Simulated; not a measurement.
U4+, 88 electrons, occupied as [Rn] 5f(5/2: 1, 7/2: 0) 6d(3/2: 1, 5/2: 0) (not the ground configuration).

All-electron calculation, Dirac Kohn-Sham, PBE, spin-unpolarised, spherical densities, finite nucleus; Fermi nuclear charge, rms radius 5.8571 fm. Program: a radial shooting solver on a logarithmic mesh with Libxc functionals.

Energy parts (hartree):
total: -28062.0618
kinetic: 34313.9921
electron-nucleus: -72227.8752
Hartree: 10328.6795
exchange-correlation: -476.8582

Orbitals (lengths in bohr, moments of r in powers of bohr):
orbital	occ.	eigenvalue (hartree)	<r>
1s1/2	2	-4251.490	0.01366
2s1/2	2	-795.4033	0.05656
2p1/2	2	-767.8668	0.04577
2p3/2	4	-627.2441	0.05599
3s1/2	2	-202.0200	0.1472
3p1/2	2	-189.3123	0.1382
3p3/2	4	-156.9150	0.1566
3d3/2	4	-136.4790	0.1351
3d5/2	6	-129.9039	0.1405
4s1/2	2	-52.68302	0.3201
4p1/2	2	-46.92137	0.3183
4p3/2	4	-38.47391	0.3548
4d3/2	4	-29.21462	0.3516
4d5/2	6	-27.66024	0.3625
4f5/2	6	-15.49784	0.3519
4f7/2	8	-15.09279	0.3574
5s1/2	2	-12.94985	0.6673
5p1/2	2	-10.70547	0.6937
5p3/2	4	-8.69904	0.7715
5d3/2	4	-5.38456	0.8613
5d5/2	6	-5.08310	0.8882
5f5/2	1	-1.61134	1.274
5f7/2	0	-1.57296	1.298
6s1/2	2	-3.19461	1.431
6p1/2	2	-2.50783	1.570
6p3/2	4	-2.12864	1.756
6d3/2	1	-1.27841	2.252
6d5/2	0	-1.23722	2.319

The highest occupied level is 6d3/2 at -34.787 eV. The configuration is held as typed, so some empty levels lie below it. The density falls to 0.001 e/bohr^3 at r = 3.62 bohr.

Run time: the calculation behind this needed 0.22 s of wall time on one thread (processor not recorded).
